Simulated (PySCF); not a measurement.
A geometry optimisation, step by step.

Species: C4H5F3.
SMILES with atom numbers: `[F:1]/[CH:2]=[CH:3]/[CH2:4][CH:5]([F:6])[F:7]` (hydrogens: H8 on C2; H9 on C3; H10, H11 on C4; H12 on C5)

Computed by this run: PySCF, PBE0-D3(BJ)/def2-SVP geometry optimisation, gas phase; density fitting, grid level 1; the optimiser is geomeTRIC in internal coordinates, started from a GFN2-xTB structure with every atom displaced at random (about 0.01 Å). The frame can shift and turn from step to step; on so coarse a grid that alone can change the energy by a few meV, and forces under 0.02 eV/Å are noise.

Step 0: E = -12357.3716 eV, largest atomic force 2.484 eV/Å
```
atom  x, y, z in Å  |  force x, y, z in eV/Å
F1      3.071    0.093    0.545   -1.210   0.090  -0.633
C2      1.912    0.154   -0.174    1.325  -0.233   0.803
C3      0.796   -0.438    0.235    1.373  -0.003   0.824
C4     -0.436   -0.401   -0.526   -2.303  -0.172   0.913
C5     -1.550    0.339    0.248    1.020   0.453   0.631
F6     -1.753   -0.213    1.470    0.079  -0.292  -0.237
F7     -1.163    1.624    0.489   -0.078  -0.287  -0.324
H8      2.053    0.713   -1.100   -0.087   0.037  -0.120
H9      0.803   -0.944    1.213    0.021   0.072  -0.259
H10    -0.835   -1.422   -0.680    0.116   0.068  -0.197
H11    -0.346    0.094   -1.473    0.187   0.342  -0.934
H12    -2.512    0.372   -0.256   -0.443  -0.075  -0.468
```

Step 1: E = -12357.4232 eV, largest atomic force 0.767 eV/Å
```
atom  x, y, z in Å  |  force x, y, z in eV/Å
F1      2.830    0.810    0.835    0.606  -0.265   0.166
C2      1.907    0.423   -0.023   -0.523   0.559  -0.057
C3      0.864   -0.314    0.335   -0.297  -0.080  -0.167
C4     -0.339   -0.478   -0.544    0.162   0.042   0.046
C5     -1.579    0.085    0.125   -0.281  -0.179  -0.205
F6     -1.824   -0.589    1.275    0.062   0.083   0.037
F7     -1.423    1.387    0.427    0.095   0.064   0.074
H8      2.026    0.890   -1.007    0.021  -0.052  -0.025
H9      0.820   -0.729    1.346   -0.006   0.087   0.053
H10    -0.550   -1.534   -0.758   -0.037  -0.178  -0.039
H11    -0.211    0.035   -1.513    0.037  -0.046   0.108
H12    -2.487   -0.005   -0.506    0.160  -0.034   0.009
```

Step 2: E = -12357.4798 eV, largest atomic force 0.477 eV/Å
```
atom  x, y, z in Å  |  force x, y, z in eV/Å
F1      2.935    0.712    0.805   -0.093  -0.233   0.113
C2      1.909    0.457    0.004   -0.141   0.152  -0.430
C3      0.850   -0.275    0.337    0.096  -0.001   0.326
C4     -0.348   -0.470   -0.536    0.129   0.110  -0.019
C5     -1.602    0.075    0.115   -0.064  -0.084  -0.044
F6     -1.836   -0.580    1.278   -0.009   0.033  -0.007
F7     -1.461    1.384    0.401   -0.001   0.041   0.002
H8      2.031    0.930   -0.978   -0.018   0.032  -0.001
H9      0.813   -0.702    1.343    0.008  -0.027   0.036
H10    -0.538   -1.538   -0.742    0.065  -0.011   0.012
H11    -0.223    0.033   -1.508    0.011  -0.013  -0.004
H12    -2.495   -0.044   -0.526    0.017   0.003   0.016
```

Step 3: E = -12357.4623 eV, largest atomic force 0.897 eV/Å
```
atom  x, y, z in Å  |  force x, y, z in eV/Å
F1      2.930    0.584    0.788    0.313   0.446  -0.224
C2      1.883    0.481   -0.025    0.136  -0.644   0.610
C3      0.851   -0.258    0.368   -0.339   0.216  -0.449
C4     -0.335   -0.456   -0.515   -0.201  -0.084   0.130
C5     -1.610    0.074    0.105    0.047  -0.051  -0.007
F6     -1.862   -0.571    1.269   -0.010  -0.009  -0.017
F7     -1.488    1.388    0.387   -0.021   0.031  -0.033
H8      2.000    0.975   -0.996    0.040   0.033   0.129
H9      0.846   -0.692    1.373    0.079  -0.016  -0.104
H10    -0.502   -1.529   -0.722    0.022   0.060  -0.003
H11    -0.195    0.046   -1.484    0.004   0.000  -0.037
H12    -2.483   -0.061   -0.557   -0.071   0.018   0.003
```

Step 4: E = -12357.4974 eV, largest atomic force 0.090 eV/Å
```
atom  x, y, z in Å  |  force x, y, z in eV/Å
F1      2.966    0.636    0.768   -0.059  -0.036  -0.009
C2      1.902    0.452   -0.004    0.066   0.030   0.011
C3      0.850   -0.270    0.369    0.003   0.085   0.018
C4     -0.338   -0.454   -0.515   -0.070  -0.017   0.055
C5     -1.615    0.078    0.102    0.014  -0.039  -0.009
F6     -1.873   -0.567    1.264    0.013   0.006  -0.005
F7     -1.496    1.393    0.381    0.012   0.021  -0.007
H8      1.993    0.960   -0.971    0.005  -0.017  -0.006
H9      0.838   -0.715    1.368    0.015  -0.030  -0.029
H10    -0.507   -1.525   -0.725   -0.003   0.003  -0.011
H11    -0.194    0.047   -1.485    0.006   0.001  -0.002
H12    -2.490   -0.054   -0.560   -0.003  -0.008  -0.008
```

Step 5: E = -12357.4975 eV, largest atomic force 0.090 eV/Å
```
atom  x, y, z in Å  |  force x, y, z in eV/Å
F1      2.964    0.613    0.792    0.022   0.002  -0.012
C2      1.915    0.453   -0.005   -0.068  -0.012  -0.031
C3      0.850   -0.255    0.353   -0.045  -0.027   0.073
C4     -0.348   -0.451   -0.518    0.057   0.037  -0.043
C5     -1.621    0.077    0.105    0.018  -0.006   0.008
F6     -1.861   -0.559    1.276   -0.007   0.011  -0.002
F7     -1.507    1.395    0.369   -0.005   0.009  -0.003
H8      2.032    0.963   -0.968    0.010   0.000  -0.001
H9      0.839   -0.708    1.348    0.011  -0.012   0.020
H10    -0.511   -1.524   -0.720    0.010  -0.001  -0.005
H11    -0.215    0.044   -1.493   -0.004   0.004  -0.007
H12    -2.502   -0.069   -0.547    0.001  -0.005   0.003
```

Step 6: E = -12357.4987 eV, largest atomic force under 0.02 eV/Å
```
atom  x, y, z in Å  |  force x, y, z in eV/Å
F1      2.970    0.612    0.777    0.003   0.000   0.003
C2      1.909    0.450   -0.004    0.006  -0.011  -0.007
C3      0.848   -0.258    0.366   -0.007   0.003   0.009
C4     -0.344   -0.448   -0.514    0.008  -0.007  -0.005
C5     -1.621    0.080    0.102    0.002  -0.003   0.001
F6     -1.869   -0.558    1.270   -0.002   0.009   0.000
F7     -1.507    1.398    0.370   -0.004   0.004  -0.002
H8      2.015    0.955   -0.970   -0.003   0.003  -0.001
H9      0.840   -0.716    1.360    0.000  -0.001   0.001
H10    -0.507   -1.519   -0.722   -0.001   0.000  -0.006
H11    -0.204    0.051   -1.486    0.003   0.004   0.003
H12    -2.496   -0.064   -0.556   -0.003  -0.001   0.005
```

Step 7: E = -12357.4988 eV, largest atomic force under 0.02 eV/Å
```
atom  x, y, z in Å  |  force x, y, z in eV/Å
F1      2.972    0.606    0.776   -0.001   0.000   0.000
C2      1.910    0.446   -0.003    0.005  -0.004   0.001
C3      0.847   -0.259    0.367    0.000   0.000   0.000
C4     -0.344   -0.447   -0.514   -0.004  -0.005   0.003
C5     -1.621    0.082    0.101   -0.003   0.002   0.000
F6     -1.870   -0.553    1.271    0.003   0.002   0.002
F7     -1.508    1.401    0.366    0.003   0.003  -0.005
H8      2.015    0.953   -0.969    0.000  -0.001   0.000
H9      0.839   -0.718    1.360   -0.001   0.001   0.000
H10    -0.507   -1.518   -0.723   -0.002   0.002  -0.004
H11    -0.202    0.053   -1.485    0.001   0.004   0.003
H12    -2.497   -0.063   -0.557    0.000  -0.003   0.000
```

Task: Summarise the path.

Result: The energy falls by 12.27 kJ/mol from step 0 to step 7; nine tenths of that is first reached at step 4. It rises by more than 0.2 meV at step 3. The largest force goes from 2.484 to under 0.02 eV/Å. Among the bonds C3–C4 changes most, from 1.448 to 1.493 Å; the atoms move by 0.062 Å rms after alignment.

Task: Follow the three bonds and two angles with the largest change from start to end.

Result: 
```csv
step,E above end (kJ/mol),largest force (eV/Å),C3–C4 (Å),F1–C2 (Å),C4–C5 (Å),C3–C4–H11 (°),C4–C5–H12 (°)
0,12.27,2.484,1.448,1.365,1.545,113.9,114.9
1,7.30,0.767,1.499,1.318,1.517,111.8,112.8
2,1.84,0.477,1.495,1.327,1.514,111.3,112.4
3,3.53,0.897,1.491,1.330,1.514,111.1,112.2
4,0.14,0.090,1.493,1.329,1.515,111.2,112.4
5,0.12,0.090,1.494,1.328,1.513,111.1,112.4
6,0.01,under 0.02,1.493,1.328,1.513,111.2,112.4
7,0.00,under 0.02,1.493,1.328,1.513,111.1,112.4
```

What follows is the cost of the whole optimisation. Hardware: an Arm Neoverse V1 with one thread, shared host. Cost: 41 s, 0.51 GiB resident at most.
